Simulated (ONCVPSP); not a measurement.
**What one change does to a pseudopotential (U, ONCV)**

```
Element                 : U (Z = 92)
Generator               : ONCVPSP 4.0.1
Type                    : optimised norm-conserving Vanderbilt (ONCV)
Functional              : LDA (Perdew-Wang 92)
Relativity              : non-relativistic
Frozen core             : [Xe] 4f14
Valence charge          : 24
Reference configuration : 5d10 5f3 6s2 6p6 6d1 7s2
Partial waves           : 6s+7s: rc 3.20 bohr, ncon 4, nbas 7, qcut 4.6 1/bohr, 2 projectors; 6p: rc 2.45 bohr, ncon 5, nbas 9, qcut 5.3 1/bohr, 2 projectors, debl 3 Ha; 5d+6d: rc 1.35 bohr, ncon 5, nbas 9, qcut 13.5 1/bohr, 2 projectors; 5f: rc 1.65 bohr, ncon 4, nbas 9, qcut 9.7 1/bohr, 2 projectors, debl 1.1 Ha
Local potential         : polynomial inside 1.25 bohr (lpopt 4, dvloc0 0 Ha)
Core correction         : none
```

All-electron outer shells of the reference configuration (LDA (PZ), non-relativistic, ld1.x):

| shell | level (eV) | outermost node (bohr) | outermost maximum (bohr) |
| --- | --- | --- | --- |
| 5p | -190.97 | 0.43 | 0.74 |
| 5d | -105.20 | 0.43 | 0.80 |
| 6s | -36.07 | 0.88 | 1.53 |
| 6p | -22.38 | 0.93 | 1.70 |
| 5f | -9.96 | 0.43 | 1.00 |
| 6d | -3.90 | 1.06 | 2.29 |
| 7s | -3.57 | 2.01 | 4.02 |

Change: local potential polynomial inside 1.25 bohr (lpopt 4, dvloc0 8 Ha).

Cutoffs: the cutoffs (Ha) at which the residual kinetic energy of the hardest occupied pseudo-wave falls to 1 and 0.1 mHa per electron; they do not see the model core or the augmentation charge, which bear on the density cutoff. Errors are all-electron minus pseudo energies relative to the spin-unpolarised reference configuration.

Predict the effect on cutoff, ghosts and configuration errors.

The potential gets neither clearly harder nor softer (41 Ha and 66 Ha → 41 Ha and 66 Ha); the bound ghost in s disappears; the lowest positive-energy flag moves from p at 78.4 eV to s at 40.8 eV; the errors of the 4 common tests hardly move; the range in which the p phases agree widens (upper end 2.8 → at the end of the scan). In the separable form a ghost depends on how the local part lies against the semilocal potential of the channel, so the choice of the local part can create or remove one.

```csv
quantity,base,changed
"cutoff, loose",41 Ha,41 Ha
"cutoff, tight",66 Ha,66 Ha
bound ghosts,s,none
GHOST(+) flags under 300 eV,p at 78.4 eV,"s at 40.8 eV, p at 162.1 eV"
"error for 5d10 5f3 6s2 6p6 6d1 7s1, meV [ΔE 5.79 eV]",-0.3,-0.2
"error for 5d10 5f3 6s2 6p6 6d1 7s0, meV [ΔE 16.30 eV]",-2.2,-2.1
"error for 5d10 5f3 6s2 6p6 6d0 7s0, meV [ΔE 35.58 eV]",-2.2,-1.9
"error for 5d10 5f3 6s2 6p6 6d2 7s0, meV [ΔE 4.98 eV]",-3.1,-3.1
s: phases at 3.24 bohr within 0.05 rad from the reference energy up to (Ha; the scan ends near 5),2.2,1.4
p: phases at 2.49 bohr within 0.05 rad from the reference energy up to (Ha; the scan ends near 5),2.8,to the end of the scan
d: phases at 1.37 bohr within 0.05 rad from the reference energy up to (Ha; the scan ends near 5),to the end of the scan,to the end of the scan
f: phases at 1.68 bohr within 0.05 rad from the reference energy up to (Ha; the scan ends near 5),to the end of the scan,to the end of the scan
```

 A true bound ghost makes a file unfit for plane-wave use even where its test errors are small: the radial tests pick states by their node count and pass the ghost by.

The phases are scanned on a grid, which can step over a narrow ghost, so a range of agreement may be shorter than given.

Cost: of two timed runs behind this, the shorter took 5.2 s of wall time and the longer 5.8 s, on one thread (processor not recorded).
